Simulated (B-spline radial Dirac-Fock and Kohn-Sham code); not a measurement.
Scattering functions of Dy²⁷⁺

System: the Dy²⁷⁺ ion in the configuration [Kr] 4d3.

These are calculated numbers from a radial finite-basis atomic code; the model is Dirac-Fock densities. f₀ is the Fourier transform of the spherical electron density, S the Waller-Hartree incoherent function, and s = sin θ/λ. The electron scattering factor follows from the Mott-Bethe formula f_e = 0.023934 Å⁻¹·(Z − f₀)/s².

```
s (Å⁻¹)      f₀       S  f_e (Å)
      0  39.000   0.000        –
   0.07  38.847   0.140  132.626
   0.08  38.801   0.182  101.716
   0.09  38.748   0.230   80.523
   0.11  38.625   0.342   54.148
   0.13  38.478   0.474   38.976
   0.15  38.308   0.627   29.456
   0.18  38.011   0.893   20.675
   0.22  37.540   1.310   14.074
   0.26  36.988   1.790   10.272
    0.3  36.364   2.324    7.881
   0.36  35.308   3.207    5.668
   0.43  33.930   4.323    4.151
   0.51  32.221   5.657    3.108
    0.6  30.210   7.171    2.379
   0.71  27.750   8.972    1.816
   0.84  25.006  10.974    1.391
      1  22.047  13.226    1.052
   1.19  19.219  15.601    0.791
   1.41  16.727  17.952    0.593
   1.67  14.455  20.247    0.442
   1.98  12.193  22.501    0.328
   2.35   9.863  24.767    0.243
```

f₀ starts at the number of electrons, 39, and has fallen to half at s ≈ 1.17 Å⁻¹. The sum of ⟨r²⟩ over the electrons is 4.239 bohr². For an ion f_e diverges as s goes to zero, because of the net charge.
